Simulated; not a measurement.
Match the barriers

Saddle point of C2H8MgS, singlet (C₂H₆Mg ([CH3][Mg][CH3]) + H₂S → CH₄MgS ([CH3][Mg][SH]) + CH₄; bonds formed: C2–H4; dative contacts that become bonds: Mg1–S5; bonds broken: Mg1–C2, H4–S5), PBE0-D4/def2-TZVP structure:

Mg1  (-0.263, -0.157, -0.194)
C2  (0.648, 1.210, 1.233)
C3  (-1.522, -1.801, -0.384)
H4  (1.002, 1.386, -0.457)
S5  (1.090, 1.208, -1.943)
H6  (-0.251, 1.379, 1.844)
H7  (1.141, 2.186, 1.184)
H8  (1.315, 0.567, 1.821)
H9  (-1.889, -2.157, 0.584)
H10  (-2.400, -1.565, -0.995)
H11  (-1.018, -2.644, -0.868)
H12  (2.147, 0.387, -1.824)
(Å)

Basis: def2-TZVPP, with def2-QZVPP for the basis limit; cores frozen in the correlated methods. The outer core shell of Li, Na, Mg and K is correlated. The def2 sets are not built for correlating such inner shells, so the correlated values are less sure here. Extrapolation: Hartree–Fock as exp(−7.88 √X), correlation as X^−2.97. Four methods, as single points on the PBE0-D4 structures, gave these electronic barriers from the start structure: 0.42, 6.64, 10.75, 19.15 kcal/mol.

(1) The methods were, in alphabetical order, CCSD(T), HF, PBE0-D4, SPW92. Which gave which? (Judge from chemistry; the calculation decides.)

No T1 diagnostic of these runs exceeds 0.010.

Answers

(1) By the calculation: SPW92 0.42; PBE0-D4 6.64; CCSD(T) 10.75; HF 19.15 kcal/mol. For comparison, CCSD(T) at an estimated basis limit (MP2 extrapolated from triple and quadruple zeta, plus CCSD(T) − MP2 in triple zeta) gives 9.83 kcal/mol.

Labels in which every atom is bracketed show which atoms are joined, not bond orders.

For scale, one of the runs: CCSD(T)/def2-TZVPP, 248 basis functions, launched by `dft run in.yaml --threads 4 --pin off --events-out ev --progress --plain --max-ram 9574MiB`. Time: 110 s of wall clock on 4 CPU threads of a Oxide Virtual Turin-like; the host was shared. Peak host memory: 5.5 GiB.
